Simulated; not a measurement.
Bk II, 96 electrons, occupied as [Rn] 5f9 7s1 (the NIST ground configuration). Calculated with a radial shooting solver on a logarithmic mesh with Libxc functionals: scalar-relativistic Kohn-Sham, LDA (Slater exchange, Perdew-Wang correlation), spin-polarised, spherical densities, finite nucleus; open shells are filled with parallel spins first (spin-orbit coupling, left out, can overturn this in heavy ions); Fermi nuclear charge, rms radius 5.82 fm (estimated from 0.836 A^(1/3) + 0.57 fm).

Unscreened Slater integrals over Kohn-Sham orbitals (hartree). They are taken over the spin-up orbitals. Empty in this configuration: 6d.

F0(7s,7s): 0.25419
F0(7s,5f): 0.32003
G3(7s,5f): 0.019858
F0(7s,6p): 0.31048
G1(7s,6p): 0.032877
F0(7s,6s): 0.31809
G0(7s,6s): 0.012249
F0(7s,6d): 0.27362
G2(7s,6d): 0.11544
F0(5f,5f): 0.75049
F2(5f,5f): 0.36577
F4(5f,5f): 0.23675
F6(5f,5f): 0.17311
F0(5f,6p): 0.60340
F2(5f,6p): 0.26607
G2(5f,6p): 0.18011
G4(5f,6p): 0.13124
F0(5f,6s): 0.70297
G3(5f,6s): 0.22204
F0(5f,6d): 0.38989
F2(5f,6d): 0.11456
F4(5f,6d): 0.058740
G1(5f,6d): 0.067919
G3(5f,6d): 0.048598
G5(5f,6d): 0.035936
F0(6p,6p): 0.53784
F2(6p,6p): 0.29247
F0(6p,6s): 0.59311
G1(6p,6s): 0.36156
F0(6p,6d): 0.37443
F2(6p,6d): 0.16133
G1(6p,6d): 0.16627
G3(6p,6d): 0.10287
F0(6s,6s): 0.67818
F0(6s,6d): 0.38871
G2(6s,6d): 0.072278
F0(6d,6d): 0.30696
F2(6d,6d): 0.15735
F4(6d,6d): 0.10248

Derived for the open shells (J is the average intra-shell exchange parameter used in DFT+U). 5f: F4/F2 = 0.647, F6/F2 = 0.473, J = (286 F2 + 195 F4 + 250 F6)/6435 = 0.03016 hartree.

Timing: the run behind this took 0.63 s of wall time on one thread (processor not recorded).
